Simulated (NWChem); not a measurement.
Molecule: AlH₄OCl; SMILES of its parts O.[Cl][AlH2]

```xyz
7

Al     0.8383    -0.5079    -0.0063
H      1.5746    -0.8608    -1.3631
H      1.3565    -0.9988     1.4174
Cl    -0.2315     1.3775    -0.0027
O     -0.9035    -1.5125    -0.0677
H     -1.5695    -0.8031    -0.0957
H     -1.0957    -2.0516     0.7121
```
Atoms are numbered in this order, from 1.

All runs use the structure optimised with PBE0/def2-SVP.

Q: List the 6 lowest vertical singlet excitations from CAM-B3LYP/6-31G* (spherical d), full TDDFT (NWChem).

A: 
```csv
state,energy (eV),oscillator strength,leading excitation (squared amplitude)
S1,6.56,0.002,HOMO → LUMO (0.93)
S2,7.42,0.007,HOMO → LUMO+1 (0.92)
S3,7.83,0.041,HOMO−1 → LUMO (0.59)
S4,7.92,0.037,HOMO−2 → LUMO (0.57)
S5,8.09,0.014,HOMO−3 → LUMO (0.87)
S6,8.37,0.115,HOMO−1 → LUMO+1 (0.86)
```
